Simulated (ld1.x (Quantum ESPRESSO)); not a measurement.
**Ra (Z = 88): one change to a TM semilocal potential, before and after**

radium (Ra), norm-conserving Troullier–Martins (semilocal form), made with ld1.x (Quantum ESPRESSO) 7.5 (PBEsol, scalar-relativistic). Core [Rn], reference 6d0 7s1.5 7p0 (charge +0.5). Waves: 7s (bound): rc 3.35 bohr; 7p (bound, empty): rc 3.75 bohr; 5f channel at 0.05 Ry: rc 4.45 bohr; 6d (bound, empty): rc 4.20 bohr. Local part: the d channel. Core correction: none.

Change: all radii scaled by about 1.28 (s 4.30, p 4.80, d 5.38, f 5.70 bohr).

Cutoffs: the cutoffs (Ry, on a coarse ladder) from which the occupation-weighted sum of valence levels, in a spherical-Bessel basis at the reference potential, stays within 10 and 1 mRy of its value at 400 Ry; they do not see the model core or the augmentation charge, which bear on the density cutoff. Errors are all-electron minus pseudo energies relative to the spin-unpolarised reference configuration.

**Question.** How do hardness, ghosts and transferability respond?

**Answer.** Both files are very soft, the changed one slightly softer (loose and tight cutoff 6 and 12 Ry → 6 and 6 Ry on this coarse ladder); of the 7 tests that both files solve, the error grows in 0 and shrinks in 3 by more than 15 % and 0.3 meV (median size 32.5 → 30.7 meV); neither file shows a bound ghost. That the errors move this way runs against the usual rule that smaller radii transfer better. A semilocal file is local in each channel, so a ghost entry of none says nothing of the separable form that plane-wave codes build from it.

| quantity | base | changed |
| --- | --- | --- |
| cutoff, loose | 6 Ry | 6 Ry |
| cutoff, tight | 12 Ry | 6 Ry |
| bound ghosts | none | none |
| error for 6d0 7s2 7p0, meV [ΔE -2.18 eV] | -0.3 | -0.6 |
| error for 6d0 7s1 7p0, meV [ΔE 3.29 eV] | +2.1 | +2.0 |
| error for 6d0 7s1 7p1, meV [ΔE 0.19 eV] | +9.3 | +2.1 |
| error for 6d0.5 7s1.5 7p0, meV [ΔE -1.19 eV] | +33 | +31 |
| error for 6d0 7s0 7p1, meV [ΔE 6.35 eV] | +260 | +96 |
| error for 6d1 7s0 7p0, meV [ΔE 4.90 eV] | +104 | +79 |
| error for 6d1 7s1 7p0, meV [ΔE -0.19 eV] | +84 | +76 |

Of two timed runs behind this, the shorter needed 3.2 s of wall time and the longer 5.4 s, on one thread (processor not recorded).
